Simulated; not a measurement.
Reactions of `COBF`.

Isolated molecules relaxed with PBE0-D4/def2-TZVP; ΔE leaves out vibrations. CCSD(T)/CBS is the MP2 limit (def2-TZVPP, def2-QZVPP) plus CCSD(T) − MP2 in def2-TZVPP, frozen cores. This one scheme is used for every species. Functionals use def2-TZVPP. Elements past krypton have def2 core potentials. For Br, Ge, Sn outer-core shells are correlated without core-valence functions, which leaves a few kJ/mol of doubt a bond. Scalar relativity is left out up to krypton. One conformer a species, not always the lowest.

```csv
reaction,ωB97X-V (kJ/mol),HF/CBS(def2) (kJ/mol),ωB97M-V (kJ/mol),PBE-D4 (kJ/mol),CCSD(T)/CBS(def2) (kJ/mol)
`COBF` + `BOC(=C)N` → `BB(F)OC` + `C=C(N)O`,150,156,156,153,156
`COBF` + `[CH3][Ge]([OH])([OH])[OH]` → `C[O][Ge]([CH3])([OH])[OH]` + `OBF`,3,5,3,4,3
`COBF` + `[AlH2][CH2][SiH3]` → `COB(F)[CH2][AlH2]` + SiH₄,-16,-10,-16,-16,-14
`COBF` + `C=C(N)[SiH3]` → `C=C([SiH3])NBF` + CH₃OH,20,28,19,18,17
`COBF` + NH₃ → `NBF` + CH₃OH,20,22,20,17,21
`COBF` + H₂ → `BOC` + H–F,131,132,133,130,126
`COBF` + `[ZnH][Br]` → `CO[BH][ZnH]` + `FBr`,573,642,575,541,586
`COBF` + `NBCBr` → `COB(F)Br` + `CBN`,-114,-114,-116,-114,-114
`COBF` + `O[SiH2]O` → `O[SiH2]OBF` + CH₃OH,8,1,9,11,8
`COBF` + `[OH][SnH2][Br]` → `COBBr` + `[OH][SnH2][F]`,109,129,113,105,110
```

Largest T1 diagnostic: 0.016, for `CO[BH][ZnH]`.

Wall times of runs on species here (2 to 14 atoms): PBE-D4/def2-TZVPP single point (29 runs), 0.1 to 4 s each on 2 to 4 threads, plus one NVIDIA H100 GPU for one of the runs; PBE0-D4/def2-TZVP vibrational analysis (24 runs), 0.15 s to 3.3 min each on 2 to 4 threads. They ran on various AMD EPYC, Arm Neoverse and Intel Xeon processors (where recorded). Some hosts and some GPUs were shared, and the program was a development build.
